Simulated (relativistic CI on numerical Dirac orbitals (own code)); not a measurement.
## Bh⁴⁴⁺: q coefficients and field-shift factors

Computed by Dirac-Coulomb-Breit CI, separate exchange-only KLI orbitals for each configuration, derivatives by finite differences, unscaled Slater integrals, QED left out (own radial code, finite nucleus).

Configuration list (outside the closed core [Kr] 4d10 4f14): 5s2 5p, 5s 5p2, 5s2 5d, 5p3, 5s2 5f, 5s 5p 5d, 5s 5p 5f, 5p 5d2. Levels of other configurations are missing.

With x = (α/α₀)² − 1 an excitation energy changes as ω = ω₀ + qx; K = 2q/ω₀ is the relative enhancement. Terms are leading LS components, so labels can repeat. The field-shift factor is F = δν/δ⟨r²⟩ for the transition from the lowest level.

Lowest level 5s2 5p 2P°_1/2.

```tsv
Level	ω₀ (cm⁻¹)	q (cm⁻¹)	K	F (GHz/fm²)
5s 5p2 4P_1/2	834678	242000	0.58	-16000
5s2 5p 2P°_3/2	1614730	2.653e+06	3.29	-3800
5s 5p2 4P_3/2	2346535	2.879e+06	2.45	-19600
5s 5p2 2D_5/2	2411371	2.885e+06	2.39	-19500
5s 5p2 2D_3/2	2493907	2.861e+06	2.29	-19100
5s 5p2 2P_1/2	2503384	2.852e+06	2.28	-19500
5s2 5d 2D_3/2	2918096	2.721e+06	1.87	-3920
5s2 5d 2D_5/2	3194757	3.039e+06	1.9	-3710
5p3 2P°_3/2	3315756	3.121e+06	1.88	-34900
5s 5p 5d 4F°_3/2	3591630	2.967e+06	1.65	-19600
5s 5p 5d 4F°_5/2	3652238	2.981e+06	1.63	-19500
5s 5p 5d 4D°_1/2	3736502	2.958e+06	1.58	-19500
5s 5p 5d 4D°_3/2	3746046	2.957e+06	1.58	-19700
```

At this charge energies of transitions that change n are usually good to better than 1 %, and those within a shell (Δn = 0) to a few per cent.
